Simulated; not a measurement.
All-electron atom: Mc II in [Rn] 5f14 6d10 7s1 7p3 (not the ground configuration).

All-electron calculation, scalar-relativistic Kohn-Sham, PBE, spin-unpolarised, spherical densities, finite nucleus; Fermi nuclear charge, rms radius 6.1 fm (estimated from 0.836 A^(1/3) + 0.57 fm). Program: a radial shooting solver on a logarithmic mesh with Libxc functionals.

Energy parts (Ry):
part                        energy
total                 -100851.3937
kinetic                136858.6202
electron-nucleus      -271696.8921
Hartree                 35423.3555
exchange-correlation    -1436.4773

Orbitals (lengths in bohr, moments of r in powers of bohr):
1s: occ. 2; eigenvalue (Ry) -15204.19; <r> 0.009300
2s: occ. 2; eigenvalue (Ry) -3138.722; <r> 0.03910
2p: occ. 6; eigenvalue (Ry) -2310.008; <r> 0.04012
3s: occ. 2; eigenvalue (Ry) -847.7184; <r> 0.1025
3p: occ. 6; eigenvalue (Ry) -627.5291; <r> 0.1131
3d: occ. 10; eigenvalue (Ry) -501.3935; <r> 0.1048
4s: occ. 2; eigenvalue (Ry) -246.3328; <r> 0.2186
4p: occ. 6; eigenvalue (Ry) -175.1891; <r> 0.2478
4d: occ. 10; eigenvalue (Ry) -127.2648; <r> 0.2562
4f: occ. 14; eigenvalue (Ry) -83.80108; <r> 0.2425
5s: occ. 2; eigenvalue (Ry) -66.45690; <r> 0.4293
5p: occ. 6; eigenvalue (Ry) -42.62018; <r> 0.5004
5d: occ. 10; eigenvalue (Ry) -24.97789; <r> 0.5622
6s: occ. 2; eigenvalue (Ry) -13.70271; <r> 0.8615
5f: occ. 14; eigenvalue (Ry) -8.96518; <r> 0.6556
6p: occ. 6; eigenvalue (Ry) -7.04415; <r> 1.076
6d: occ. 10; eigenvalue (Ry) -2.30668; <r> 1.452
7s: occ. 1; eigenvalue (Ry) -2.01135; <r> 2.005
7p: occ. 3; eigenvalue (Ry) -0.85365; <r> 2.922

The highest occupied level is 7p at -11.614 eV. The density falls to 0.001 e/bohr^3 at r = 4.60 bohr. The electron density at the nucleus is 5.384e+07 e/bohr^3 (large components only). Summed over all electrons, <r^2> = 81.94 bohr^2, which gives a Langevin (diamagnetic) susceptibility term of -64.9 x 10^-6 cm^3/mol.

Cost: the calculation behind this took 0.15 s on one thread (processor not recorded).
